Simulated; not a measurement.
Geometry (Å), basis def2-TZVP:
```xyz
8

C     -1.25818     0.02545    -0.37078
C     -0.13067    -0.09498     0.37961
C      1.15184     0.32334     0.02977
Cl     2.49973    -0.42426     0.96515
H     -1.22242     0.36938    -1.39532
H     -2.24322    -0.09896     0.05802
H     -0.26055    -0.41815     1.41361
H      1.44865     0.34648    -1.01633
```

Output of a run of the program:

```
WARN dft: RAYON_NUM_THREADS=4 ignored (pool sized by the plan → 4); use --threads N
Functional definition: B3LYP
integrals: 0.06 GiB planned
979 factors; their error is unknown
mean field: 0.62 GiB planned
mean field evaluation 1: about -15692.9504 eV, gradient 5.2e1 eV
mean field evaluation 2: about -15679.6255 eV, gradient 8.3e1 eV
mean field evaluation 4: about -15699.5451 eV, gradient 1.1e1 eV
mean field evaluation 8: about -15699.8633 eV, gradient 2.2e-1 eV
mean field evaluation 16: about -15699.8824 eV, gradient 3.1e-4 eV
mean field -15699.88242736 eV, -576.9600374430 hartree, gradient 3.1e-5 eV, S^2 0.000000; 0 other end points of the search recorded, 0 dependent functions left out
the calculation of the forces begins
reference -15699.88267750 eV, -576.9600466356 hartree; 20, 20 occupied and 134, 134 virtual orbitals, 979 factors
relax step   1: F+E_penalty+E_count = -15700.15334224 eV  Δ(F+E_penalty+E_count) = +0.000e0 eV  max|allowed force component| = 8.527e-1 eV/Å  Δτ_max = 0.0000 Å  (30 SCF iters, accepted)
these checks for a lower state are left out or cut short: starts, cluster_reference, orbital_swaps, neighbouring_geometries, increment
integrals: 0.06 GiB planned
979 factors; their error is unknown
mean field: 0.62 GiB planned
mean field -15699.90804260 eV, -576.9609787858 hartree, gradient 1.1e-5 eV, S^2 0.000000; 0 other end points of the search recorded, 0 dependent functions left out
the calculation of the forces begins
reference -15699.90829218 eV, -576.9609879574 hartree; 20, 20 occupied and 134, 134 virtual orbitals, 979 factors
relax step   2: F+E_penalty+E_count = -15700.17701197 eV  Δ(F+E_penalty+E_count) = -2.367e-2 eV  max|allowed force component| = 4.313e-1 eV/Å  Δτ_max = 0.0821 Å  (31 SCF iters, accepted)
these checks for a lower state are left out or cut short: starts, cluster_reference, orbital_swaps, neighbouring_geometries, increment
integrals: 0.06 GiB planned
979 factors; their error is unknown
mean field: 0.62 GiB planned
mean field evaluation 32: about -15699.9238 eV, gradient 1.4e-5 eV
mean field -15699.92381398 eV, -576.9615583731 hartree, gradient 1.4e-5 eV, S^2 0.000000; 0 other end points of the search recorded, 0 dependent functions left out
the calculation of the forces begins
reference -15699.92406415 eV, -576.9615675669 hartree; 20, 20 occupied and 134, 134 virtual orbitals, 979 factors
relax step   3: F+E_penalty+E_count = -15700.19229709 eV  Δ(F+E_penalty+E_count) = -1.529e-2 eV  max|allowed force component| = 2.540e-1 eV/Å  Δτ_max = 0.0434 Å  (32 SCF iters, accepted)
these checks for a lower state are left out or cut short: starts, cluster_reference, orbital_swaps, neighbouring_geometries, increment
integrals: 0.06 GiB planned
979 factors; their error is unknown
mean field: 0.62 GiB planned
mean field -15699.92670294 eV, -576.9616645404 hartree, gradient 1.4e-5 eV, S^2 0.000000; 0 other end points of the search recorded, 0 dependent functions left out
the calculation of the forces begins
reference -15699.92695361 eV, -576.9616737524 hartree; 20, 20 occupied and 134, 134 virtual orbitals, 979 factors
relax step   4: F+E_penalty+E_count = -15700.19499668 eV  Δ(F+E_penalty+E_count) = -2.700e-3 eV  max|allowed force component| = 1.155e-1 eV/Å  Δτ_max = 0.0184 Å  (33 SCF iters, accepted)
these checks for a lower state are left out or cut short: starts, cluster_reference, orbital_swaps, neighbouring_geometries, increment
integrals: 0.06 GiB planned
979 factors; their error is unknown
mean field: 0.62 GiB planned
mean field -15699.92788218 eV, -576.9617078767 hartree, gradient 1.4e-5 eV, S^2 0.000000; 0 other end points of the search recorded, 0 dependent functions left out
the calculation of the forces begins
reference -15699.92813296 eV, -576.9617170928 hartree; 20, 20 occupied and 134, 134 virtual orbitals, 979 factors
relax step   5: F+E_penalty+E_count = -15700.19598039 eV  Δ(F+E_penalty+E_count) = -9.837e-4 eV  max|allowed force component| = 3.074e-2 eV/Å  Δτ_max = 0.0105 Å  (34 SCF iters, accepted)
these checks for a lower state are left out or cut short: starts, cluster_reference, orbital_swaps, neighbouring_geometries, increment
integrals: 0.06 GiB planned
979 factors; their error is unknown
mean field: 0.62 GiB planned
mean field -15699.92793931 eV, -576.9617099761 hartree, gradient 1.4e-5 eV, S^2 0.000000; 0 other end points of the search recorded, 0 dependent functions left out
the calculation of the forces begins
reference -15699.92819005 eV, -576.9617191909 hartree; 20, 20 occupied and 134, 134 virtual orbitals, 979 factors
relax step   6: F+E_penalty+E_count = -15700.19607758 eV  Δ(F+E_penalty+E_count) = -9.718e-5 eV  max|allowed force component| = 1.590e-2 eV/Å  Δτ_max = 0.0029 Å  (35 SCF iters, accepted)
these checks for a lower state are left out or cut short: starts, cluster_reference, orbital_swaps, neighbouring_geometries, increment
integrals: 0.06 GiB planned
979 factors; their error is unknown
mean field: 0.62 GiB planned
mean field -15699.92805576 eV, -576.9617142558 hartree, gradient 1.3e-5 eV, S^2 0.000000; 0 other end points of the search recorded, 0 dependent functions left out
the calculation of the forces begins
reference -15699.92830660 eV, -576.9617234739 hartree; 20, 20 occupied and 134, 134 virtual orbitals, 979 factors
relax step   7: F+E_penalty+E_count = -15700.19606460 eV  Δ(F+E_penalty+E_count) = +1.297e-5 eV  max|allowed force component| = 4.049e-2 eV/Å  Δτ_max = 0.0060 Å  (34 SCF iters, rejected (line search))
these checks for a lower state are left out or cut short: starts, cluster_reference, orbital_swaps, neighbouring_geometries, increment
integrals: 0.06 GiB planned
979 factors; their error is unknown
mean field: 0.62 GiB planned
mean field evaluation 64: about -15699.9277 eV, gradient 4.1e-1 eV
mean field -15699.92799288 eV, -576.9617119449 hartree, gradient 1.4e-5 eV, S^2 0.000000; 0 other end points of the search recorded, 0 dependent functions left out
the calculation of the forces begins
reference -15699.92824363 eV, -576.9617211599 hartree; 20, 20 occupied and 134, 134 virtual orbitals, 979 factors
relax step   8: F+E_penalty+E_count = -15700.19611924 eV  Δ(F+E_penalty+E_count) = -4.167e-5 eV  max|allowed force component| = 5.464e-3 eV/Å  Δτ_max = 0.0030 Å  (33 SCF iters, accepted)
these checks for a lower state are left out or cut short: starts, cluster_reference, orbital_swaps, neighbouring_geometries, increment
integrals: 0.06 GiB planned
979 factors; their error is unknown
mean field: 0.62 GiB planned
mean field -15699.92805123 eV, -576.9617140894 hartree, gradient 1.3e-5 eV, S^2 0.000000; 0 other end points of the search recorded, 0 dependent functions left out
the calculation of the forces begins
reference -15699.92830206 eV, -576.9617233073 hartree; 20, 20 occupied and 134, 134 virtual orbitals, 979 factors
relax step   9: F+E_penalty+E_count = -15700.19613150 eV  Δ(F+E_penalty+E_count) = -1.226e-5 eV  max|allowed force component| = 7.125e-3 eV/Å  Δτ_max = 0.0041 Å  (34 SCF iters, accepted)
these checks for a lower state are left out or cut short: starts, cluster_reference, orbital_swaps, neighbouring_geometries, increment
integrals: 0.06 GiB planned
979 factors; their error is unknown
mean field: 0.62 GiB planned
mean field -15699.92804217 eV, -576.9617137562 hartree, gradient 1.4e-5 eV, S^2 0.000000; 0 other end points of the search recorded, 0 dependent functions left out
the calculation of the forces begins
reference -15699.92829298 eV, -576.9617229733 hartree; 20, 20 occupied and 134, 134 virtual orbitals, 979 factors
relax step  10: F+E_penalty+E_count = -15700.19613418 eV  Δ(F+E_penalty+E_count) = -2.678e-6 eV  max|allowed force component| = 5.908e-3 eV/Å  Δτ_max = 0.0012 Å  (34 SCF iters, accepted)
these checks for a lower state are left out or cut short: starts, cluster_reference, orbital_swaps, neighbouring_geometries, increment
integrals: 0.06 GiB planned
979 factors; their error is unknown
mean field: 0.62 GiB planned
mean field -15699.92803628 eV, -576.9617135397 hartree, gradient 1.4e-5 eV, S^2 0.000000; 0 other end points of the search recorded, 0 dependent functions left out
the calculation of the forces begins
reference -15699.92828710 eV, -576.9617227575 hartree; 20, 20 occupied and 134, 134 virtual orbitals, 979 factors
relax step  11: F+E_penalty+E_count = -15700.19613248 eV  Δ(F+E_penalty+E_count) = +1.699e-6 eV  max|allowed force component| = 3.339e-3 eV/Å  Δτ_max = 0.0013 Å  (35 SCF iters, rejected (line search))
these checks for a lower state are left out or cut short: starts, cluster_reference, orbital_swaps, neighbouring_geometries, increment
integrals: 0.06 GiB planned
979 factors; their error is unknown
mean field: 0.62 GiB planned
mean field evaluation 96: about -15699.9280 eV, gradient 1.4e-5 eV
mean field -15699.92804835 eV, -576.9617139833 hartree, gradient 1.4e-5 eV, S^2 0.000000; 0 other end points of the search recorded, 0 dependent functions left out
the calculation of the forces begins
reference -15699.92829917 eV, -576.9617232010 hartree; 20, 20 occupied and 134, 134 virtual orbitals, 979 factors
relax step  12: F+E_penalty+E_count = -15700.19613513 eV  Δ(F+E_penalty+E_count) = -9.459e-7 eV  max|allowed force component| = 5.571e-4 eV/Å  Δτ_max = 0.0004 Å  (35 SCF iters, accepted)
integrals: 0.06 GiB planned
979 factors; their error is unknown
mean field: 0.62 GiB planned
mean field -15699.92804835 eV, -576.9617139833 hartree, gradient 1.4e-5 eV, S^2 0.000000; 1 other end points of the search recorded, 0 dependent functions left out
the calculation of the forces begins
reference -15699.92829917 eV, -576.9617232010 hartree; 20, 20 occupied and 134, 134 virtual orbitals, 979 factors
Total energy: -15700.19638595 eV, -576.9715752085 hartree
Atom 0 at    -1.287846     0.013175    -0.383933 Å, force     0.000500    -0.000100     0.000557 eV/Å
Atom 1 at    -0.129618    -0.053743     0.361299 Å, force    -0.000196    -0.000285    -0.000412 eV/Å
Atom 2 at     1.174975     0.319962     0.032516 Å, force    -0.000189     0.000190    -0.000290 eV/Å
Atom 3 at     2.517606    -0.478504     0.992412 Å, force    -0.000114     0.000017    -0.000018 eV/Å
Atom 4 at    -1.284183     0.345521    -1.417806 Å, force     0.000066     0.000014     0.000090 eV/Å
Atom 5 at    -2.255023    -0.114558     0.087382 Å, force     0.000209     0.000087     0.000054 eV/Å
Atom 6 at    -0.248965    -0.394040     1.391759 Å, force    -0.000321     0.000104    -0.000178 eV/Å
Atom 7 at     1.498224     0.390490    -0.999887 Å, force     0.000046    -0.000026     0.000197 eV/Å
Dipole moment:     0.337682    -0.177734     0.138971 e Å
```

Problem. Write an input that produces this run.

Solution. One answer among several that fit: 
Input:
```yaml
crystal:
  periodic: [false, false, false]
  atoms:
    - {symbol: C, position_ang: [-1.25817873, 0.02545218, -0.37077948]}
    - {symbol: C, position_ang: [-0.13067133, -0.09497931, 0.37961279]}
    - {symbol: C, position_ang: [1.15184002, 0.32334002, 0.02976897]}
    - {symbol: Cl, position_ang: [2.49972780, -0.42426120, 0.96515242]}
    - {symbol: H, position_ang: [-1.22242260, 0.36937675, -1.39532339]}
    - {symbol: H, position_ang: [-2.24322163, -0.09896118, 0.05802454]}
    - {symbol: H, position_ang: [-0.26055470, -0.41814781, 1.41361339]}
    - {symbol: H, position_ang: [1.44865151, 0.34648440, -1.01632615]}
basis:
  gaussian:
    orbitals: def2-TZVP
hamiltonian:
  xc: b3lyp
  dispersion: d3bj
total_charge: -1
relax: {f_tol: 0.002, max_steps: 150}
```
